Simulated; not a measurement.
Q: Es0.75+, 98.25 electrons, occupied as [Hg] 5f(up 5.5, down 5.5) 7s2 6p(up 2.75, down 2.5) (fractional occupations, a model configuration). Method: scalar-relativistic Kohn-Sham, PBE, spin-polarised, spherical densities, point nucleus; computed with a radial shooting solver on a logarithmic mesh with Libxc functionals. Some entries of the table are withheld. Estimate them.

orbital,occ.,eigenvalue (hartree),<1/r> (bohr^-1),r(max) (bohr)
1s up,1,-5122.281,142.0,0.007034
1s down,1,-5122.280,142.0,0.007034
2s up,1,-985.8913,33.45,0.04287
2s down,1,-985.8911,33.45,0.04287
2p up,3,-794.1162,26.56,0.03757
2p down,3,-794.1159,26.56,0.03757
3s up,1,-254.7993,12.21,0.1221
3s down,1,-254.7991,12.21,0.1221
3p up,3,-202.5281,10.31,0.1269
3p down,3,-202.5279,10.31,0.1269
3d up,5,-162.6562,9.474,0.1042
3d down,5,-162.6560,9.474,0.1042
4s up,1,-67.80039,5.348,0.2709
4s down,1,-67.80002,5.348,0.2709
4p up,3,-50.80467,4.593,0.2936
4p down,3,-50.80427,4.593,0.2936
4d up,5,-35.61720,4.144,0.2961
4d down,5,-35.61677,4.144,0.2961
4f up,7,-20.15903,3.805,0.2536
4f down,7,-20.15861,3.805,0.2536
5s up,1,-15.71706,2.467,0.5524
5s down,1,-15.71624,2.467,0.5525
5p up,3,-10.29629,2.094,0.6188
5p down,3,-10.29559,2.094,0.6189
5d up,5,-5.13004,1.757,0.6907
5d down,5,-5.12901,1.757,0.6907
6s up,1,-2.43705,1.044,1.161
6s down,1,-2.43137,1.045,1.160
6p up,2.75,-1.18611,0.8016,1.414
6p down,2.5,-1.17958,0.8014,1.413
5f up,5.5,(1),1.184,0.8469
5f down,5.5,(2),1.185,0.8465
7s up,1,(3),(4),3.004
7s down,1,(5),(6),3.011

A: 
(1) 5f up eigenvalue (hartree): -0.46192
(2) 5f down eigenvalue (hartree): -0.45848
(3) 7s up eigenvalue (hartree): -0.33325
(4) 7s up <1/r> (bohr^-1): 0.3616
(5) 7s down eigenvalue (hartree): -0.33199
(6) 7s down <1/r> (bohr^-1): 0.3606

Cost: the run behind this took 0.58 s (wall time) on one thread (processor not recorded).
